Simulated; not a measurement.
`CCB(C)O` + `FCSS` → `CSSCF` + `CB(C)O`  (substitution at a C–C bond)

Calculated with an electronic-structure code (gas phase, PBE0-D4/def2-TZVP geometries, no zero-point term in ΔE). CCSD(T)/CBS adds triple-zeta CCSD(T) − MP2 to the extrapolated MP2 energy (def2 sets, frozen cores). DFT in def2-TZVPP. B3LYP here is the variant with VWN-RPA as its local correlation; programs differ in this. One conformer a species, not always the lowest.

```
             level  ΔE (kJ/mol)  difference from CCSD(T)/CBS
            PBE-D4        -16.9                         -3.8
         r2SCAN-D4        -16.2                         -3.1
           PBE0-D4        -14.2                         -1.1
          B3LYP-D4        -16.0                         -2.9
           ωB97X-V        -12.8                          0.3
           ωB97M-V        -12.8                          0.3
            B2PLYP        -14.9                         -1.8
               PBE        -16.3                         -3.2
            r2SCAN        -16.1                         -3.0
              PBE0        -13.6                         -0.5
             B3LYP        -14.8                         -1.7
     HF/def2-TZVPP        -10.5                          2.6
    MP2/def2-TZVPP        -14.3                         -1.2
SCS-MP2/def2-TZVPP        -12.8                          0.3
   CCSD/def2-TZVPP         -8.8                          4.3
CCSD(T)/def2-TZVPP        -10.5                          2.6
     HF/def2-QZVPP        -10.5                          2.6
    MP2/def2-QZVPP        -15.8                         -2.7
SCS-MP2/def2-QZVPP        -14.3                         -1.2
      HF/CBS(def2)        -10.5                          2.6
     MP2/CBS(def2)        -16.9                         -3.8
    CCSD/CBS(def2)        -11.4                          1.7
       CCSD(T)/CBS        -13.1                            0
```

Largest T1 diagnostic among the species: 0.012.

CCSD(T)/CBS has its own doubt, a few kJ/mol and more with outer-core shells, so smaller differences from it don't rank the levels.

Wall-clock times of runs on species here (7 to 14 atoms): PBE-D4/def2-TZVPP single point (4 runs), 2.1 to 3.5 s each; B3LYP-D4/def2-TZVPP single point (4 runs), 3.5 to 5.5 s each; wB97X-V/def2-TZVPP single point (4 runs), 6.5 to 9 s each; wB97M-V/def2-TZVPP single point (4 runs), 8.5 to 14 s each; PBE0-D4/def2-TZVP relaxation (4 runs), 24 to 38 s each; PBE0-D4/def2-TZVP vibrational analysis (3 runs), 75 s to 3.3 min each. They ran on 2 to 4 threads of Arm Neoverse V1 or Arm Neoverse V2 (where recorded). Some hosts were shared with other jobs. The program was a development build.
